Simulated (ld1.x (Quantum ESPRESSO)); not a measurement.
Ru: PAW pseudisation with PBEsol, scalar-relativistic reference atom.

* Element: ruthenium
* Generator: ld1.x (Quantum ESPRESSO) 7.5
* Type: PAW
* Functional: PBEsol
* Relativity: scalar-relativistic
* Frozen core: [Kr]
* Valence charge: 8
* Reference configuration: 4d7 5s0.75 5p0.25
* Partial waves: 5s (bound): rcut 2.05, rcutus 2.75 bohr; 5s channel at 0.45 Ry: rcut 2.05, rcutus 2.75 bohr; 5p (bound): rcut 2.95, rcutus 3.85 bohr; 5p channel at 5.3 Ry: rcut 2.95, rcutus 3.85 bohr; 4d (bound): rcut 1.70, rcutus 2.05 bohr; 4d channel at 0.55 Ry: rcut 1.70, rcutus 2.05 bohr
* Local potential: all-electron potential smoothed inside 2.50 bohr (lloc = -2)
* Core correction: a·sin(br)/r model core inside 1.80 bohr
* Augmentation charge: PSQ, inside the norm-conserving radii

All-electron outer shells of the reference configuration (PBEsol, scalar-relativistic, ld1.x):

| shell | level (eV) | outermost node (bohr) | outermost maximum (bohr) |
| --- | --- | --- | --- |
| 4s | -76.75 | 0.48 | 0.92 |
| 4p | -46.82 | 0.49 | 0.98 |
| 4d | -5.64 | 0.48 | 1.21 |
| 5s | -4.57 | 1.24 | 2.73 |
| 5p | -1.11 | 1.41 | 3.82 |

Problem. Does this generation succeed?

Solution. No. ld1.x (Quantum ESPRESSO) 7.5 stopped with "new_paw_hamiltonian: negative rho": the spherical valence density built from the smooth waves and the augmentation charge turned negative at some radius.

Time and hardware: the run behind this lasted 0.15 s of wall time on one thread (processor not recorded).
